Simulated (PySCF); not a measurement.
Theory: delta-SCF UKS SCAN, pcX-2 on the ionised atom, pcseg-1 elsewhere, spin-free X2C in PySCF. Geometries: PBE0-D3(BJ)/def2-SVP; isolated species, one conformer each. Values against the vacuum level.

Question: Order these sites by rising C 1s binding energy.
A. Carbon in `BCB[O][GeH3]`
B. C4 in `[CH3:1][C:2]([CH3:3])=[C:4]([F:5])[C:6](=[O:7])[Br:8]`
C. Carbon in `[BH3-][NH+](C)C`
D. C6 in `[CH2:1]=[CH:2][P:3]1[CH:4]=[C:5]1[C:6]([F:7])([F:8])[F:9]`
E. C4 in `[BH3-:1][NH2+:2][CH2:3][CH3:4]`

Answer: A (289.76 eV), E (291.63 eV), C (292.32 eV), B (293.06 eV), D (298.36 eV).

From the lowest up, the atoms are bonded to: 2 H and 2 B (289.76); C and 3 H (291.63); N and 3 H (292.32); F, C (double bond) and C (293.06); 3 F and C (298.36).

Question: Order these sites by rising B 1s binding energy.
A. B3 in `[BH2:1][GeH2:2][B:3]([F:4])[F:5]`
B. Boron in `[BH3-][NH2+]CC`
C. B3 in `[BH2:1][CH2:2][BH:3][O:4][GeH3:5]`

Answer: B (193.59 eV), C (196.48 eV), A (199.39 eV).

From the lowest up, the atoms are bonded to: N and 3 H (193.59); O, C and H (196.48); 2 F and Ge (199.39).

Question: Rank by computed N 1s binding energy, lowest first.
A. Nitrogen in `[NH2][GeH2][SiH3]`
B. Nitrogen in `[BH3-][NH2+]CC`
C. Nitrogen in `[NH3+][AlH2-][F]`

Answer: A (404.44 eV), B (407.40 eV), C (408.09 eV).

The highest is bonded to 3 H and Al, the lowest to 2 H and Ge; the range is 3.65 eV.

Time and hardware: 8 timed runs behind this (inputs of 8 to 14 atoms) took 11 s to 2.1 min of wall time each (median 22 s), on one thread of various AMD EPYC and Arm Neoverse processors (where recorded). Some hosts were shared with other jobs, which can slow a run.
